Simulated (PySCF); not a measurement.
Species: cyclo[28]carbon `C1#CC#CC#CC#CC#CC#CC#CC#CC#CC#CC#CC#CC#CC#C1`, charge 0, multiplicity 1, gas phase. Level: PBE-D3(BJ)/def2-SVP // CAM-B3LYP-D3(BJ)/def2-SVP (PySCF). The geometry has D14h symmetry (within 0.05 Å) and had no frequency check at the DFT level, so a distortion to lower symmetry isn't ruled out. 1 Ha = 27.2114 eV.

```tsv
state (all at the geometry of the parent)	total energy (Ha)
parent, N electrons	-1064.17230
N − 1 electrons	-1063.91204
N + 1 electrons	-1064.28416
```

The Kohn–Sham HOMO–LUMO gap of the parent is 1.23 eV, and the atom farthest from the centroid lies 5.8 Å from it.

Question: Work out the vertical ionisation energy, the vertical electron affinity and the fundamental gap. Read what the fundamental gap exceeds the Kohn–Sham gap by as a charging energy e²/C, and give C and the radius of a conducting sphere of that capacitance.

Answer: IE = E(N − 1) − E(N) = 0.26026 Ha = 7.08 eV. EA = E(N) − E(N + 1) = 0.11186 Ha = 3.04 eV. Both are measured against an electron at rest far away. Fundamental gap IE − EA = 4.04 eV. The basis has no diffuse functions, which puts the anion too high, so the affinity is too small and the gap too large. Charging energy U = 4.04 − 1.23 = 2.81 eV. C = e²/U = 0.1602 aF·eV / 2.81 eV = 0.057 aF. A sphere has C = 4πε₀R, so R = 14.40 eV·Å / U = 5.1 Å, against 5.8 Å to the farthest nucleus. The reading is a model: it holds as far as a semilocal functional adds the electron as a classical charge, and a dielectric around the species lowers U.
